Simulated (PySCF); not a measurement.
PySCF input file for Al(Me)(OH)2(OH2) (CH7AlO3), SMILES O.[CH3][Al]([OH])[OH] (of its parts, which are bonded in the computed structure), neutral, multiplicity 1, PBE/pcSseg-1. The structure is a stationary point at PBE0-D3(BJ)/def2-SVP. The values are those of a single conformer.

```python
import numpy as np
from pyscf import gto, scf, dft
from pyscf.prop.nmr import rks as nmr

mol = gto.M(
    atom='''
    Al    0.17348618   -0.04661609   -0.17245306
    C     1.59813693    1.23617675   -0.54249306
    H     2.23671597    0.90549292   -1.37974929
    H     2.26102317    1.38565627    0.32561803
    H     1.19117248    2.22156129   -0.82318797
    O     0.50089063   -1.48919672    0.74610649
    H     1.34142376   -1.94263878    0.79981460
    O    -1.22572606   -0.14233748   -1.20777445
    H    -1.24461664   -0.30228946   -2.15016556
    O    -1.11189052    0.49041735    1.24313777
    H    -1.03010369   -0.31561336    1.78362950
    H    -1.90594945    0.36571462    0.68913033
    ''',
    basis='pcSseg-1',
    charge=0,
    spin=0,
    max_memory=1600,
    verbose=3,
)
mf = dft.RKS(mol, xc='pbe')
mf.grids.level = 3
mf.conv_tol = 1e-10
mf.max_cycle = 100
mf.kernel()
n = nmr.NMR(mf)
n.verbose = 2
n.max_cycle_cphf = 60
sigma = n.kernel()
print('atom   isotropic/ppm   span/ppm')
for i, s in enumerate(sigma):
    w = np.linalg.eigvalsh((s + s.T) / 2)
    print(f'{mol.atom_symbol(i):2s}{i + 1:3d} {w.mean():14.3f} {w[2] - w[0]:11.3f}')
```

Output:

```
converged SCF energy = -510.10068773241
atom   isotropic/ppm   span/ppm
Al  1        438.528     130.383
C   2        198.262       8.967
H   3         32.074      11.245
H   4         32.034      11.843
H   5         31.937      11.911
O   6        294.275      80.316
H   7         30.305      21.053
O   8        299.994      75.238
H   9         30.476      22.200
O  10        270.196      65.537
H  11         27.685      18.560
H  12         27.190      19.193
```

The run converged.
